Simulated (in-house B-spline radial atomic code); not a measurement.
Ionisation energies with and without relativity, with size and susceptibility from the Dirac run. Dirac energy differences include first-order Breit, QED and recoil terms. NIST's values go from ground level to ground level; the uncertainty of those that are theory runs from under 0.1 % in few-electron ions to several per cent in heavy many-electron ones. Computed with an all-electron radial atomic-structure program (B-spline basis): non-relativistic Hartree-Fock and Dirac-Hartree-Fock, averages of the configuration (point nuclei without relativity, finite nuclei with it).

For ions that NIST doesn't list, the configuration is carried over from the isoelectronic series.

```json
{"ion": "N3+", "configuration": "[He] 2s2", "configuration after": "[He] 2s1", "ionisation non-relativistic (eV)": "74.98", "ionisation Dirac Breit and QED (eV)": "75.02", "tabulated value (eV)": "77.4735", "tabulated kind": "measured", "radius at density 0.001 (bohr)": "2.421", "diamagnetic susceptibility (10⁻⁶ cm³/mol)": "-2.4047"}
{"ion": "Ne3+", "configuration": "[He] 2s2 2p3", "configuration after": "[He] 2s2 2p2", "ionisation non-relativistic (eV)": "93.30", "ionisation Dirac Breit and QED (eV)": "93.29", "tabulated value (eV)": "97.19", "tabulated kind": "semi-empirical", "radius at density 0.001 (bohr)": "2.155", "diamagnetic susceptibility (10⁻⁶ cm³/mol)": "-2.8975"}
{"ion": "Ag3+", "configuration": "[Kr] 4d8", "configuration after": "[Kr] 4d7", "ionisation non-relativistic (eV)": "50.70", "ionisation Dirac Breit and QED (eV)": "50.02", "tabulated value (eV)": "49", "tabulated kind": "tabulated theory", "radius at density 0.001 (bohr)": "3.043", "diamagnetic susceptibility (10⁻⁶ cm³/mol)": "-20.525"}
{"ion": "Tb3+", "configuration": "[Xe] 4f8", "configuration after": "[Xe] 4f7", "ionisation non-relativistic (eV)": "45.13", "ionisation Dirac Breit and QED (eV)": "40.17", "tabulated value (eV)": "39.33", "tabulated kind": "semi-empirical", "radius at density 0.001 (bohr)": "3.208", "diamagnetic susceptibility (10⁻⁶ cm³/mol)": "-27.368"}
{"ion": "W3+", "configuration": "[Xe] 4f14 5d3", "configuration after": "[Xe] 4f14 5d2", "ionisation non-relativistic (eV)": "37.14", "ionisation Dirac Breit and QED (eV)": "36.00", "tabulated value (eV)": "38.2", "tabulated kind": "semi-empirical", "radius at density 0.001 (bohr)": "3.415", "diamagnetic susceptibility (10⁻⁶ cm³/mol)": "-28.32"}
{"ion": "Au3+", "configuration": "[Xe] 4f14 5d8", "configuration after": "[Xe] 4f14 5d7", "ionisation non-relativistic (eV)": "47.55", "ionisation Dirac Breit and QED (eV)": "46.11", "tabulated value (eV)": "45", "tabulated kind": "tabulated theory", "radius at density 0.001 (bohr)": "3.26", "diamagnetic susceptibility (10⁻⁶ cm³/mol)": "-29.548"}
{"ion": "Bi3+", "configuration": "[Xe] 4f14 5d10 6s2", "configuration after": "[Xe] 4f14 5d10 6s1", "ionisation non-relativistic (eV)": "37.78", "ionisation Dirac Breit and QED (eV)": "42.56", "tabulated value (eV)": "45.37", "tabulated kind": "measured", "radius at density 0.001 (bohr)": "3.501", "diamagnetic susceptibility (10⁻⁶ cm³/mol)": "-32.711"}
{"ion": "Bk3+", "configuration": "[Rn] 5f8", "configuration after": "[Rn] 5f7", "ionisation non-relativistic (eV)": "44.94", "ionisation Dirac Breit and QED (eV)": "36.25", "tabulated value (eV)": "36", "tabulated kind": "semi-empirical", "radius at density 0.001 (bohr)": "3.403", "diamagnetic susceptibility (10⁻⁶ cm³/mol)": "-39.245"}
{"ion": "Fm3+", "configuration": "[Rn] 5f11", "configuration after": "[Rn] 5f10", "ionisation non-relativistic (eV)": "49.58", "ionisation Dirac Breit and QED (eV)": "39.64", "tabulated value (eV)": "39.3", "tabulated kind": "semi-empirical", "radius at density 0.001 (bohr)": "3.299", "diamagnetic susceptibility (10⁻⁶ cm³/mol)": "-37.882"}
{"ion": "Mc3+", "configuration": "[Rn] 5f14 6d10 7s2", "configuration after": "[Rn] 5f14 6d10 7s1", "ionisation non-relativistic (eV)": "34.12", "ionisation Dirac Breit and QED (eV)": "46.52", "tabulated value (eV)": "-", "tabulated kind": "-", "radius at density 0.001 (bohr)": "3.513", "diamagnetic susceptibility (10⁻⁶ cm³/mol)": "-45.063"}
```

Time and hardware: 40 timed runs behind this took 0.02 to 2.7 s of wall time each (median 0.27 s), on one thread (processor not recorded).
